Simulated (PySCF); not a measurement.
# ²⁹Si chemical shifts

No relativistic terms, one computed conformer, in vacuum, fast rotation and ring inversion assumed for equivalent nuclei. Geometry from GFN2-xTB; shielding tensors at PBE0/pcSseg-1 (GIAO); PySCF 2.14.0 with density-fitted response routines.

Shieldings were converted by a linear fit to measured shifts: ²⁹Si: δ = 279.94 − 0.822σ (rms 8.9 ppm, 72 shifts, 25.8 ppm with the 6 outliers that the fit left out vs TMS, solution or neat liquid). Occasional misses reach two or three times the rms, and more in compound classes unlike the fitted ones.

**Question.** Give the ²⁹Si shifts of `CCC/C=C\[SiH2]S[SiH3]`, `CC(C)NN([SiH3])C(C)C`, `C=C(C)[Si@H](CC)S[SiH3]`, `[SiH3]N[SiH]1OCCO1`, `CSC[Si@@H]1CCC[SiH2]1`, `O=C1CO[C@H](CO)[SiH2]1`, `C#C[C@@H]1C=C[SiH2][Si@H]1O[SiH3]`, `[SiH3]OC1=CO[SiH2][SiH2]O1`, `CC(C)=C[SiH2][C@@H](Cl)CCl`, `C[SiH2]P1N(C)C=CN1C`.

**Answer.** 
```tsv
compound	environment	δ (ppm)
[CH3:1][CH2:2][CH2:3]/[CH:4]=[CH:5]\[SiH2:6][S:7][SiH3:8]	Si6: silicon bonded to C, S, 2 H	-43.4
[CH3:1][CH2:2][CH2:3]/[CH:4]=[CH:5]\[SiH2:6][S:7][SiH3:8]	Si8: silicon bonded to S, 3 H	-55.6
CC(C)NN([SiH3])C(C)C	silicon bonded to N, 3 H	-51.4
[CH2:1]=[C:2]([CH3:3])[Si@H:4]([CH2:5][CH3:6])[S:7][SiH3:8]	Si4: silicon bonded to 2 C, S, H	-10.8
[CH2:1]=[C:2]([CH3:3])[Si@H:4]([CH2:5][CH3:6])[S:7][SiH3:8]	Si8: silicon bonded to S, 3 H	-56.4
[SiH3:1][NH:2][SiH:3]1[O:4][CH2:5][CH2:6][O:7]1	Si3: silicon bonded to N, 2 O, H, in a 5-membered ring	-25.4
[SiH3:1][NH:2][SiH:3]1[O:4][CH2:5][CH2:6][O:7]1	Si1: silicon bonded to N, 3 H	-57.3
[CH3:1][S:2][CH2:3][Si@@H:4]1[CH2:5][CH2:6][CH2:7][SiH2:8]1	Si4: silicon bonded to 2 C, Si, H, in a 5-membered ring	-35.3
[CH3:1][S:2][CH2:3][Si@@H:4]1[CH2:5][CH2:6][CH2:7][SiH2:8]1	Si8: silicon bonded to C, Si, 2 H, in a 5-membered ring	-65.9
O=C1CO[C@H](CO)[SiH2]1	silicon bonded to 2 C, 2 H, in a 5-membered ring	-76.2
[CH:1]#[C:2][C@@H:3]1[CH:4]=[CH:5][SiH2:6][Si@H:7]1[O:8][SiH3:9]	Si7: silicon bonded to C, O, Si, H, in a 5-membered ring	-1.8
[CH:1]#[C:2][C@@H:3]1[CH:4]=[CH:5][SiH2:6][Si@H:7]1[O:8][SiH3:9]	Si9: silicon bonded to O, 3 H	-43.3
[CH:1]#[C:2][C@@H:3]1[CH:4]=[CH:5][SiH2:6][Si@H:7]1[O:8][SiH3:9]	Si6: silicon bonded to C, Si, 2 H, in a 5-membered ring	-77.6
[SiH3:1][O:2][C:3]1=[CH:4][O:5][SiH2:6][SiH2:7][O:8]1	Si7: silicon bonded to O, Si, 2 H, in a 6-membered ring	-32.4
[SiH3:1][O:2][C:3]1=[CH:4][O:5][SiH2:6][SiH2:7][O:8]1	Si1: silicon bonded to O, 3 H	-41.7
[SiH3:1][O:2][C:3]1=[CH:4][O:5][SiH2:6][SiH2:7][O:8]1	Si6: silicon bonded to O, Si, 2 H, in a 6-membered ring	-44.3
CC(C)=C[SiH2][C@@H](Cl)CCl	silicon bonded to 2 C, 2 H	-51.5
C[SiH2]P1N(C)C=CN1C	silicon bonded to C, P, 2 H	-44.5
```

Run times: 10 timed runs behind this (PBE0/pcSseg-1 NMR shielding; inputs of 16 to 27 atoms) took 29 s to 3.6 min of wall time each (median 96 s), on one thread of various Arm Neoverse and Intel Xeon processors (where recorded). Some hosts were shared, so the times are rough.
